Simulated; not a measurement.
Values are calculated unless marked as measured or tabulated.
The erbium ion Er3+, 65 electrons, occupied as [Xe] 4f11. Level of theory: Dirac Kohn-Sham, PW91, spin-unpolarised, spherical densities, point nucleus; open shells fill j = l - 1/2 first (a radial shooting solver on a logarithmic mesh with Libxc functionals).

Unscreened Slater integrals over Kohn-Sham orbitals (cm^-1). Large and small components are both included.

\begin{tabular}{lr}
integral & value \\ \hline
F0(4f7/2,4f7/2) & 265170 \\
F2(4f7/2,4f7/2) & 124260 \\
F4(4f7/2,4f7/2) & 77616 \\
F6(4f7/2,4f7/2) & 55741 \\
F0(4f7/2,4f5/2) & 267240 \\
F2(4f7/2,4f5/2) & 125330 \\
F4(4f7/2,4f5/2) & 78305 \\
G2(4f7/2,4f5/2) & 124990 \\
G4(4f7/2,4f5/2) & 78102 \\
G6(4f7/2,4f5/2) & 56099 \\
F0(4f7/2,5p3/2) & 162850 \\
F2(4f7/2,5p3/2) & 54560 \\
G2(4f7/2,5p3/2) & 27925 \\
G4(4f7/2,5p3/2) & 21578 \\
F0(4f7/2,5p1/2) & 172060 \\
G4(4f7/2,5p1/2) & 25202 \\
F0(4f5/2,4f5/2) & 269360 \\
F2(4f5/2,4f5/2) & 126440 \\
F4(4f5/2,4f5/2) & 79022 \\
F0(4f5/2,5p3/2) & 163340 \\
F2(4f5/2,5p3/2) & 54069 \\
G2(4f5/2,5p3/2) & 27160 \\
G4(4f5/2,5p3/2) & 21077 \\
F0(4f5/2,5p1/2) & 172630 \\
G2(4f5/2,5p1/2) & 32249 \\
F0(5p3/2,5p3/2) & 135110 \\
F2(5p3/2,5p3/2) & 72908 \\
F0(5p3/2,5p1/2) & 139500 \\
G2(5p3/2,5p1/2) & 74263 \\
F0(5p1/2,5p1/2) & 144500 \\
\end{tabular}

Timing: the calculation behind this needed 0.16 s of wall time on one thread (processor not recorded).
